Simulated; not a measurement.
All-electron atom: Pb37+ in [Kr] 4d9. Calculated with a radial shooting solver on a logarithmic mesh with Libxc functionals: Dirac Kohn-Sham, exchange-only PBE, spin-unpolarised, spherical densities, finite nucleus; open shells fill j = l - 1/2 first; Fermi nuclear charge, rms radius 5.5012 fm.

Radial electron density D(r) = 4 pi r^2 rho(r):

```
   r/bohr * D(r) (the largest magnitude, 155, reaches the edge; | marks zero)
0.0008982 |   *
 0.001021 |    *
  0.00116 |     *
 0.001319 |      *
 0.001499 |       *
 0.001703 |        *
 0.001936 |          *
   0.0022 |            *
 0.002521 |               *
 0.002865 |                 *
 0.003256 |                    *
 0.003701 |                       *
 0.004207 |                          *
 0.004781 |                             *
 0.005434 |                                *
 0.006176 |                                   *
 0.007019 |                                      *
 0.007978 |                                        *
 0.009067 |                                         *
  0.01031 |                                          *
  0.01171 |                                          *
  0.01331 |                                         *
  0.01513 |                                        *
   0.0172 |                                      *
  0.01954 |                                     *
  0.02221 |                                     *
  0.02525 |                                      *
  0.02869 |                                         *
  0.03261 |                                            *
  0.03736 |                                                 *
  0.04246 |                                                    *
  0.04826 |                                                      *
  0.05485 |                                                     *
  0.06234 |                                                  *
  0.07085 |                                              *
  0.08053 |                                           *
  0.09153 |                                           *
    0.104 |                                             *
   0.1182 |                                                *
   0.1344 |                                                  *
   0.1527 |                                               *
   0.1736 |                                        *
   0.1973 |                              *
   0.2242 |                       *
   0.2548 |                    *
   0.2896 |                     *
   0.3292 |                      *
   0.3741 |                      *
   0.4252 |                 *
   0.4833 |           *
   0.5537 |     *
   0.6293 |  *
   0.7153 |*
   0.8129 *
   0.9239 *
     1.05 *
    1.193 *
```

D(r) has 4 maxima, at r = 0.0108, 0.0494, 0.133, 0.343 bohr, and minima at 0.0212, 0.0879, 0.261 bohr, inside which lie 2.03, 11.08, 29.13 electrons.

Timing: the calculation behind this took 0.09 s of wall time on one thread (processor not recorded).
